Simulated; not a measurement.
Two isomers of C2H8BFSi: A = `CC([SiH3])BF`, B = `B[Si](C)(C)F`.

Calculated with an electronic-structure code (gas phase, PBE0-D4/def2-TZVP geometries, no zero-point term in ΔE). CCSD(T)/CBS adds triple-zeta CCSD(T) − MP2 to the extrapolated MP2 energy (def2 sets, frozen cores). Functionals use def2-TZVPP. B3LYP here is the variant with VWN-RPA as its local correlation; programs differ in this. Each species was taken in one conformer, which may not be the lowest.

A:

Z-matrix (Å, degrees):
```
C
C 1 1.533
H 1 1.093 2 111.3
H 1 1.093 2 111.0 3 119.4
H 1 1.093 2 112.1 3 -120.3
Si 2 1.895 1 109.3 3 173.6
B 2 1.545 1 114.9 3 -66.0
H 2 1.098 1 111.7 3 59.6
H 6 1.487 2 108.4 1 -55.9
H 6 1.486 2 111.3 1 -176.4
H 6 1.488 2 110.2 1 62.6
F 7 1.329 2 120.2 1 154.9
H 7 1.202 2 123.3 1 -27.4
```

B:

```xyz
13

B     0.410    1.947    0.367
Si    0.310    0.076   -0.360
C     0.901   -1.160    0.910
C    -1.428   -0.323   -0.916
F     1.265   -0.089   -1.653
H    -0.240    2.239    1.331
H     1.088    2.812   -0.106
H     1.933   -0.967    1.212
H     0.854   -2.173    0.500
H     0.274   -1.125    1.805
H    -1.470   -1.338   -1.321
H    -2.126   -0.263   -0.077
H    -1.772    0.364   -1.692
```

Task: Which isomer does CCSD(T)/CBS put lower? Give the gap. (An estimate is asked.)

Result: The calculation gave: B, by 1.4 kcal/mol.

Task: Give E(B) − E(A) in kcal/mol with ωB97M-V, MP2/def2-TZVPP, r2SCAN-D4, CCSD(T)/def2-TZVPP, B2PLYP, CCSD/def2-TZVPP, B3LYP-D4. (An estimate is asked.)

Result: The calculation gave: ωB97M-V 0.0, MP2/def2-TZVPP 0.6, r2SCAN-D4 -1.0, CCSD(T)/def2-TZVPP 0.1, B2PLYP -0.6, CCSD/def2-TZVPP -0.6, B3LYP-D4 -0.6. The order is the other way round with MP2/def2-TZVPP.

Largest T1 diagnostic: 0.012.

In def2-TZVPP, CCSD(T) changes the Hartree–Fock value by +2.1 kcal/mol (the triples alone add +0.7 kcal/mol) and MP2 changes it by +2.6 kcal/mol.

Wall times of runs on species here (13 atoms): PBE0-D4/def2-TZVPP single point (2 runs), 2.5 to 3.2 s each; r2SCAN-D4/def2-TZVPP single point (2 runs), 3.4 to 3.9 s each; B97M-V/def2-TZVPP single point, 6 s; wB97M-V/def2-TZVPP single point (2 runs), 8.5 to 10 s each; CCSD(T)/def2-TZVPP single point (2 runs), 86 s to 2.7 min each; PBE0-D4/def2-TZVP vibrational analysis, 2.5 min. They ran on 4 threads of Arm Neoverse V2 or Intel Xeon 6975P-C. The hosts were shared, and the program was a development build.
